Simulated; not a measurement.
The numbers below are computed, except where a source is named.
Sm3+, configuration [Kr] 4d10 4f5 5s2 5p5.5 6s0.5 (fractional occupations, a model configuration). Level of theory: scalar-relativistic Kohn-Sham, BLYP, spin-unpolarised, spherical densities, finite nucleus; Fermi nuclear charge, rms radius 5.0819 fm (a radial shooting solver on a logarithmic mesh with Libxc functionals).

X-ray form factor f0, the Fourier transform of the density (f0(0) = 59):

| sin(theta)/lambda (1/angstrom) | f0 (electrons) |
|---|---|
| 0.05 | 58.281 |
| 0.1 | 56.315 |
| 0.15 | 53.535 |
| 0.2 | 50.369 |
| 0.25 | 47.126 |
| 0.3 | 44.000 |
| 0.4 | 38.460 |
| 0.5 | 33.932 |
| 0.6 | 30.186 |
| 0.8 | 24.319 |
| 1 | 20.233 |
| 1.25 | 16.980 |
| 1.5 | 14.752 |
| 2 | 11.034 |

Timing: the calculation behind this took 0.18 s on one thread (processor not recorded).
